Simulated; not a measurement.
`O=C[CH2][ZnH]` + `CCCOCF` → `FC[O][ZnH]` + `CCCCC=O`  (formal exchange of groups at a Zn–C bond)

Computed with an electronic-structure code on PBE0-D4/def2-TZVP structures; ΔE is electronic, products minus reactants. CCSD(T)/CBS is the MP2 limit (def2-TZVPP, def2-QZVPP) plus CCSD(T) − MP2 in def2-TZVPP, frozen cores. DFT in def2-TZVPP. Scalar relativity is left out up to krypton. One conformer a species, not always the lowest.

CCSD(T)/CBS gives -97.9 kJ/mol.

**Question.** Another level gave -95.4 kJ/mol. Which?
A. B2PLYP/def2-TZVPP
B. CCSD(T)/def2-TZVPP
C. PBE0/def2-TZVPP
D. PBE/def2-TZVPP

**Answer.** B. CCSD(T)/def2-TZVPP -95.4, PBE0 -82.9, B2PLYP -90.0, PBE -77.8 kJ/mol.

Largest T1 diagnostic among the species: 0.016.

The D4 term adds −3.8 kJ/mol with B3LYP and −2.2 kJ/mol with PBE0; it sums over pairs of atoms, weighted by their polarisabilities, and B3LYP, whose exchange is more repulsive, gets the larger term. From PBE to PBE0 (25 % exact exchange), in def2-TZVPP and without D4, ΔE moves by −5.0 kJ/mol.

B3LYP here is the variant with VWN-RPA as its local correlation; programs differ in this.

Wall-clock times of runs on species here: PBE0-D4/def2-TZVP relaxation (4 runs), 11 to 55 s each. They ran on 2 to 4 threads of various AMD EPYC and Arm Neoverse processors, plus one NVIDIA H100 GPU for 2 of the runs. Shared hosts and GPUs; development build.
